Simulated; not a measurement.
These are the eigenvalues of the occupied orbitals of an atom or ion with whole-number occupations (Ry). All-electron calculation, scalar-relativistic Kohn-Sham, BLYP, spin-polarised, spherical densities, point nucleus. Program: a radial shooting solver on a logarithmic mesh with Libxc functionals.

| orbital | eigenvalue |
|---|---|
| 1s up | -9046.603 |
| 1s down | -9046.487 |
| 2s up | -1923.423 |
| 2s down | -1923.359 |
| 2p up | -1639.113 |
| 2p down | -1639.018 |
| 3s up | -680.7989 |
| 3s down | -680.6891 |
| 3p up | -601.1492 |
| 3p down | -601.0239 |
| 3d up | -536.6888 |
| 3d down | -536.5758 |
| 4s up | -336.2454 |
| 4s down | -335.6032 |
| 4p up | -306.1837 |

Which element is it, and in what charge state? The configuration may be excited. Open shells, if any, are filled with parallel spins first.

Answer. Z = 93, neptunium, charge +62: Np62+ in [Ar] 3d10 4s2 4p1. The list shows which subshells hold electrons but not how many an open one holds; the 1s level, -4523.3 hartree, gives Z - s = 95.1 by -(Z - s)^2/2, which with screening and relativity narrows Z to a few neighbours, and the depths of the outer levels then fix element, charge and occupations together.

The calculation behind this took 0.13 s of wall time on one thread (processor not recorded).
